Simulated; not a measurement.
Species: YO, charge 0, multiplicity 2. SMILES: [O]=[Y]
Coordinates optimised at B3LYP-D3(BJ)/def2-TZVP:
```xyz
2

Y      0.0000     0.0000    -0.3067
O      0.0000     0.0000     1.4952
```
Charge 0, spin multiplicity 2.

Unscaled harmonic wavenumbers (cm⁻¹) in rising order, each level at its own minimum reached from this structure; the order of modes can differ between levels, and a negative number is imaginary. B3LYP-D3(BJ)/def2-TZVP: 872.

HF/3-21G: 1026. Zero-point energy 1.5 against 1.2 kcal/mol; where all levels lie over 400 cm⁻¹, the wavenumbers are on average 1.177 times those of B3LYP-D3(BJ)/def2-TZVP.

HF/6-31G* with LANL2DZ past Ar: 945. Zero-point energy 1.4 against 1.2 kcal/mol; where all levels lie over 400 cm⁻¹, the wavenumbers are on average 1.084 times those of B3LYP-D3(BJ)/def2-TZVP.

B3LYP/6-31G* with LANL2DZ past Ar: 897. Zero-point energy 1.3 against 1.2 kcal/mol; where all levels lie over 400 cm⁻¹, the wavenumbers are on average 1.029 times those of B3LYP-D3(BJ)/def2-TZVP.
